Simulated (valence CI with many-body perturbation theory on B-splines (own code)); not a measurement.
## E1 line list for Mc109+

Method: configuration interaction combined with many-body perturbation theory (CI+MBPT): four valence electrons over a frozen Dirac-Fock core [He], a basis of 11 s, 11 p, 10 d, 8 f, 5 g, 2 h functions for each j, with the one-electron correlation potential Σ1, the two-electron term Σ2, the three-electron term Σ3, Breit, model QED; selected CI, second order for the rest, scaled by the run's own slope (own B-spline code, finite nucleus).

The last digits are not significant, and no measured levels were compared; by estimate large intervals hold to a few tenths of a per cent, small ones and those within an open d or f shell to about a per cent. Among the levels kept, up to 2000 cm⁻¹ of a level comes from second order outside the variational space, and about a tenth of that is noise between levels of different J, which matters for small intervals. The start configuration was taken from a lighter ion of the sequence.

Lines 201 to 250 of 517 in falling wavelength, among levels below 46545 eV, chosen from the strongest by gf and those to the six lowest levels. Wavelengths and rates use the calculated energies. Electric multipoles are in the length gauge, E1 and E2 with the static RPA response of the core. Weak lines are less certain than strong ones. Lines between different terms over intervals too small for the method are left out, as are lines whose strength nearly cancels. The highest levels of a list are the least certain.

Levels are named by their leading jj configuration (3d3/2^4 stands for four electrons in 3d with j = 3/2), which in mixed levels can hold well under half, so a name can repeat and another be missing.

| λ vac (nm) | Upper | Lower | A (s⁻¹) | S (a.u.) |
| --- | --- | --- | --- | --- |
| 0.1782 | (2s^2 2p1/2 4s) J=0 | (2s^2 2p1/2 3p3/2) J=1 | 6.75e+14 | 1.88e-03 |
| 0.1781 | (2s^2 2p1/2 4s) J=1 | (2s^2 2p1/2 3p3/2) J=1 | 1.12e+14 | 9.39e-04 |
| 0.1780 | (2s 2p1/2^2 4s) J=0 | (2s 2p1/2^2 3p3/2) J=1 | 6.70e+14 | 1.86e-03 |
| 0.1780 | (2s^2 2p1/2 4s) J=1 | (2s^2 2p1/2 3p3/2) J=2 | 5.65e+14 | 4.71e-03 |
| 0.1701 | (2s^2 2p1/2 4d3/2) J=2 | (2s 2p1/2^2 3d5/2) J=2 | 1.69e+10 | 2.06e-07 |
| 0.1699 | (2s^2 2p1/2 4d3/2) J=1 | (2s 2p1/2^2 3d5/2) J=2 | 1.27e+10 | 9.18e-08 |
| 0.1698 | (2s 2p1/2^2 4s) J=1 | (2s^2 2p1/2 3d3/2) J=1 | 6.11e+11 | 4.43e-06 |
| 0.1692 | (2s 2p1/2^2 4s) J=1 | (2s^2 2p1/2 3d3/2) J=2 | 7.75e+09 | 5.55e-08 |
| 0.1691 | (2s 2p1/2^2 4s) J=0 | (2s^2 2p1/2 3d3/2) J=1 | 3.55e+12 | 8.48e-06 |
| 0.1662 | (2s 2p1/2^2 3p1/2) J=1 | (2s^2 2p3/2^2) J=2 | 1.80e+08 | 1.22e-09 |
| 0.1655 | (2s 2p1/2^2 4p1/2) J=0 | (2s^2 2p1/2 3p3/2) J=1 | 9.32e+11 | 2.09e-06 |
| 0.1655 | (2s 2p1/2^2 4p1/2) J=1 | (2s^2 2p1/2 3p3/2) J=1 | 9.35e+10 | 6.27e-07 |
| 0.1654 | (2s 2p1/2^2 4p1/2) J=1 | (2s^2 2p1/2 3p3/2) J=2 | 1.48e+11 | 9.93e-07 |
| 0.1628 | (2s^2 2p1/2 4d5/2) J=3 | (2s 2p1/2^2 3d5/2) J=2 | 9.55e+10 | 1.42e-06 |
| 0.1622 | (2s^2 2p1/2 4d5/2) J=2 | (2s 2p1/2^2 3d5/2) J=3 | 4.32e+11 | 4.55e-06 |
| 0.1606 | (2s 2p1/2^2 4p3/2) J=2 | (2s 2p1/2^2 3d5/2) J=2 | 5.90e+12 | 6.03e-05 |
| 0.1605 | (2s 2p1/2^2 4p3/2) J=1 | (2s 2p1/2^2 3d5/2) J=2 | 9.10e+13 | 5.57e-04 |
| 0.1602 | (2s^2 2p1/2 4p3/2) J=1 | (2s^2 2p1/2 3d5/2) J=2 | 9.10e+13 | 5.54e-04 |
| 0.1602 | (2s^2 2p1/2 4p3/2) J=2 | (2s^2 2p1/2 3d5/2) J=2 | 6.11e+12 | 6.20e-05 |
| 0.1602 | (2s^2 2p1/2 4p3/2) J=2 | (2s^2 2p1/2 3d5/2) J=3 | 8.42e+13 | 8.54e-04 |
| 0.1600 | (2s 2p1/2^2 4p3/2) J=2 | (2s 2p1/2^2 3d5/2) J=3 | 8.26e+13 | 8.36e-04 |
| 0.1570 | (2s^2 2p3/2 3s) J=1 | (2s 2p1/2^2 3d5/2) J=2 | 6.54e+09 | 3.75e-08 |
| 0.1569 | (2s^2 2p3/2 3s) J=2 | (2s 2p1/2^2 3d5/2) J=3 | 1.09e+10 | 1.04e-07 |
| 0.1538 | (2s^2 2p1/2 4d3/2) J=2 | (2s 2p1/2^2 3d3/2) J=1 | 3.80e+10 | 3.41e-07 |
| 0.1538 | (2s^2 2p1/2 4d3/2) J=2 | (2s 2p1/2^2 3d3/2) J=2 | 2.64e+09 | 2.37e-08 |
| 0.1536 | (2s^2 2p1/2 4d3/2) J=1 | (2s 2p1/2^2 3d3/2) J=1 | 1.56e+10 | 8.37e-08 |
| 0.1528 | (2s^2 2p1/2 4p3/2) J=1 | (2s 2p1/2^2 3p3/2) J=1 | 5.47e+09 | 2.89e-08 |
| 0.1527 | (2s^2 2p1/2 4p3/2) J=2 | (2s 2p1/2^2 3p3/2) J=1 | 1.83e+10 | 1.61e-07 |
| 0.1526 | (2s^2 2p1/2 4f5/2) J=3 | (2s^2 2p1/2 3d5/2) J=2 | 5.99e+12 | 7.35e-05 |
| 0.1525 | (2s^2 2p1/2 4f5/2) J=3 | (2s^2 2p1/2 3d5/2) J=3 | 1.23e+14 | 1.51e-03 |
| 0.1525 | (2s^2 2p1/2 4f5/2) J=2 | (2s^2 2p1/2 3d5/2) J=2 | 1.21e+14 | 1.06e-03 |
| 0.1525 | (2s^2 2p1/2 4f5/2) J=2 | (2s^2 2p1/2 3d5/2) J=3 | 8.70e+12 | 7.62e-05 |
| 0.1524 | (2s^2 2p1/2 4p3/2) J=1 | (2s 2p1/2^2 3p3/2) J=2 | 1.88e+10 | 9.88e-08 |
| 0.1524 | (2s^2 2p1/2 4p3/2) J=2 | (2s 2p1/2^2 3p3/2) J=2 | 3.08e+10 | 2.69e-07 |
| 0.1501 | (2s 2p1/2^2 4d3/2) J=2 | (2s^2 2p1/2 3d5/2) J=2 | 5.50e+11 | 4.59e-06 |
| 0.1501 | (2s 2p1/2^2 4d3/2) J=1 | (2s^2 2p1/2 3d5/2) J=2 | 6.88e+10 | 3.45e-07 |
| 0.1498 | (2s^2 2p1/2 4f7/2) J=4 | (2s^2 2p1/2 3d5/2) J=3 | 2.00e+15 | 2.98e-02 |
| 0.1498 | (2s^2 2p1/2 4f7/2) J=3 | (2s^2 2p1/2 3d5/2) J=2 | 1.90e+15 | 2.21e-02 |
| 0.1498 | (2s^2 2p1/2 4f7/2) J=3 | (2s^2 2p1/2 3d5/2) J=3 | 9.60e+13 | 1.12e-03 |
| 0.1477 | (2s^2 2p1/2 4d5/2) J=2 | (2s 2p1/2^2 3d3/2) J=1 | 2.39e+10 | 1.90e-07 |
| 0.1477 | (2s^2 2p1/2 4d5/2) J=2 | (2s 2p1/2^2 3d3/2) J=2 | 3.52e+10 | 2.80e-07 |
| 0.1462 | (2s^2 2p1/2 4p3/2) J=1 | (2s^2 2p1/2 3d3/2) J=1 | 5.74e+12 | 2.66e-05 |
| 0.1462 | (2s^2 2p1/2 4p3/2) J=2 | (2s^2 2p1/2 3d3/2) J=1 | 5.96e+11 | 4.59e-06 |
| 0.1459 | (2s 2p1/2^2 4p3/2) J=2 | (2s 2p1/2^2 3d3/2) J=1 | 6.87e+11 | 5.27e-06 |
| 0.1459 | (2s 2p1/2^2 4p3/2) J=2 | (2s 2p1/2^2 3d3/2) J=2 | 5.96e+12 | 4.57e-05 |
| 0.1459 | (2s 2p1/2^2 4p3/2) J=1 | (2s 2p1/2^2 3d3/2) J=1 | 5.37e+12 | 2.47e-05 |
| 0.1458 | (2s 2p1/2^2 4p3/2) J=1 | (2s 2p1/2^2 3d3/2) J=2 | 8.17e+11 | 3.75e-06 |
| 0.1458 | (2s^2 2p1/2 4p3/2) J=1 | (2s^2 2p1/2 3d3/2) J=2 | 1.09e+12 | 5.00e-06 |
| 0.1457 | (2s^2 2p1/2 4f5/2) J=2 | (2s 2p1/2^2 3p3/2) J=1 | 5.15e+12 | 3.94e-05 |
| 0.1457 | (2s^2 2p1/2 4p3/2) J=2 | (2s^2 2p1/2 3d3/2) J=2 | 5.93e+12 | 4.53e-05 |

Time and hardware: a run of the calculation behind this needed 1.8 min on one thread of Arm Neoverse V2. The host was shared, so the time is rough.
